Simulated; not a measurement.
The numbers below are computed, except where a source is named.
The mean radii <r> (bohr) of the occupied orbitals of an atom or ion are listed with their occupations. Level of theory: scalar-relativistic Kohn-Sham, PBEsol, spin-polarised, spherical densities, finite nucleus; Fermi nuclear charge, rms radius of each element as measured or else 0.836 A^(1/3) + 0.57 fm (a radial shooting solver on a logarithmic mesh with Libxc functionals).

orbital  occ.      <r>
1s up       1  0.01388
1s down     1  0.01388
2s up       1  0.05829
2s down     1  0.05829
2p up       3  0.05413
2p down     3  0.05413
3s up       1   0.1494
3s down     1   0.1494
3p up       3   0.1529
3p down     3   0.1528
3d up       5   0.1387
3d down     5   0.1387
4s up       1   0.3059
4s down     1   0.3059
4p up       3   0.3216
4p down     3   0.3217
4d up       5   0.3217
4d down     4   0.3218

Name the element and its charge. Open shells, if any, are filled with parallel spins first.

Answer. Z = 91, protactinium, charge +46: Pa46+ in [Kr] 4d9. The 1s radius gives Z: for a bare nucleus <r> = (2 gamma + 1)/(2Z) with gamma = sqrt(1 - (Z/c)^2), 0.01371 bohr for Z = 91, and screening makes it slightly larger (0.01388 here). The occupations add up to 45, and the charge is Z minus that.

Run time: the calculation behind this needed 0.17 s (wall time) on one thread (processor not recorded).
